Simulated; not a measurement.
Neutral nitrogen, 7 electrons, occupied as [He] 2p3 3d2 (not the ground configuration).

Method: Dirac Kohn-Sham, BLYP, spin-unpolarised, spherical densities, point nucleus; open shells fill j = l - 1/2 first; computed with a radial shooting solver on a logarithmic mesh with Libxc functionals.

Energy parts (eV):
part                     energy
total                 -1426.954
kinetic                1425.334
electron-nucleus      -3257.600
Hartree                 565.847
exchange-correlation   -160.535

Orbitals (lengths in bohr, moments of r in powers of bohr; <r^-3> diverges for s and p1/2):
orbital  occ.  eigenvalue (eV)   <r^-3>
1s1/2       2        -412.5057        -
2p1/2       2         -26.0923        -
2p3/2       1         -26.0633    4.588
3d3/2       2          -0.9372  0.02202
3d5/2       0          -0.9370  0.02201

The highest occupied level is 3d3/2 at -0.937 eV. The density falls to 0.001 e/bohr^3 at r = 5.03 bohr. Summed over all electrons, <r^2> = 96.00 bohr^2, which gives a Langevin (diamagnetic) susceptibility term of -76 x 10^-6 cm^3/mol.

Cost: the run behind this needed 0.05 s (wall time) on one thread of Intel Xeon Platinum 8375C. The host was shared with other jobs.
